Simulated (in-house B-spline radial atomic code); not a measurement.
Ionising Po4+ with different functionals

Computed with a radial B-spline atomic code at the basis-set limit: four-component Dirac-Coulomb Hamiltonian, Fermi nucleus of rms radius 5.5628 fm, spin-restricted, spherical fractional occupations for the functionals. The ionisation energy is the difference of two self-consistent energies, [Xe] 4f14 5d10 6s2 → [Xe] 4f14 5d10 6s1, without Breit or QED terms; ε is the level of the shell that loses the electron (mean over j).

Hybrids are left out here: with spherical fractional occupations of an open shell their exact exchange keeps a self-interaction that integer-occupation calculations don't have.

```
           method  rung  ΔSCF (eV)  -ε(6s) (eV)
         LDA VWN5   LDA      60.16        54.30
 relativistic LDA   LDA      60.02        54.17
         LDA PW92   LDA      60.15        54.30
LDA exchange-only   LDA      58.67        52.82
              PBE   GGA      59.61        53.79
           PBEsol   GGA          ?            ?
             BLYP   GGA      59.70        53.82
             RPBE   GGA      59.42        53.61
             PW91   GGA      59.74        53.91
             BP86   GGA      59.79        53.98
             AM05   GGA      59.68        53.87
             OLYP   GGA          ?            ?
```

Problem. What does OLYP give?

Solution. ΔSCF 59.38 eV, and -ε(6s) = 53.58 eV.

Problem. What does PBEsol give?

Solution. ΔSCF 59.69 eV, and -ε(6s) = 53.88 eV.

Problem. How do they compare with the NIST value?

Solution. NIST lists 57 eV ± 1.9 (tabulated theory, ground level to ground level). Errors run from +1.67 to +3.16 eV; all lie within about twice that uncertainty, so the table can't rank the methods.

Cost: 12 timed runs behind this took 2.7 to 3.2 s of wall time each (median 2.8 s), on one thread (processor not recorded).
